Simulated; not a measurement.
Species: the cerium ion Ce2+. Configuration: [Xe] 4f2. Calculated with a radial shooting solver on a logarithmic mesh with Libxc functionals: Dirac Kohn-Sham, BLYP, spin-unpolarised, spherical densities, point nucleus; open shells fill j = l - 1/2 first.

Normalised radial functions P(r) = r R(r) (large component), r in bohr:

| r | 4d3/2 | 4d5/2 | 4f7/2 |
|---|---|---|---|
| 0.002646 | 0.0001 | 0.0001 | 0.0000 |
| 0.003501 | 0.0002 | 0.0001 | 0.0000 |
| 0.004632 | 0.0005 | 0.0003 | 0.0000 |
| 0.006129 | 0.0010 | 0.0007 | 0.0000 |
| 0.008109 | 0.0020 | 0.0015 | 0.0000 |
| 0.01073 | 0.0042 | 0.0034 | 0.0000 |
| 0.0142 | 0.0086 | 0.0072 | 0.0000 |
| 0.01878 | 0.0176 | 0.0153 | 0.0001 |
| 0.02485 | 0.0351 | 0.0313 | 0.0004 |
| 0.03289 | 0.0680 | 0.0622 | 0.0010 |
| 0.04351 | 0.1266 | 0.1179 | 0.0027 |
| 0.05757 | 0.2229 | 0.2107 | 0.0068 |
| 0.07617 | 0.3638 | 0.3487 | 0.0167 |
| 0.1008 | 0.5365 | 0.5207 | 0.0384 |
| 0.1334 | 0.6871 | 0.6755 | 0.0822 |
| 0.1764 | 0.7114 | 0.7106 | 0.1621 |
| 0.2335 | 0.4877 | 0.5029 | 0.2905 |
| 0.3089 | -0.0260 | 0.0036 | 0.4666 |
| 0.4087 | -0.6863 | -0.6531 | 0.6628 |
| 0.5408 | -1.1846 | -1.1630 | 0.8251 |
| 0.7155 | -1.2599 | -1.2582 | 0.8924 |
| 0.9467 | -0.9434 | -0.9565 | 0.8458 |
| 1.253 | -0.5076 | -0.5232 | 0.7155 |
| 1.657 | -0.1912 | -0.2009 | 0.5472 |
| 2.193 | -0.0471 | -0.0507 | 0.3776 |
| 2.902 | -0.0069 | -0.0076 | 0.2331 |
| 3.839 | -0.0005 | -0.0006 | 0.1245 |
| 5.08 | 0.0000 | 0.0000 | 0.0522 |

4d3/2: eigenvalue -118.04 eV, 1 radial node at r = 0.305 bohr, <r> = 0.744 bohr, 90 % of the charge inside 1.12 bohr. 4d5/2: eigenvalue -114.78 eV, 1 radial node at r = 0.309 bohr, <r> = 0.754 bohr, 90 % of the charge inside 1.14 bohr. 4f7/2 (empty): eigenvalue -12.616 eV, 0 radial nodes, <r> = 1.24 bohr, 90 % of the charge inside 2.23 bohr.

Run time: the run behind this took 0.21 s of wall time on one thread (processor not recorded).
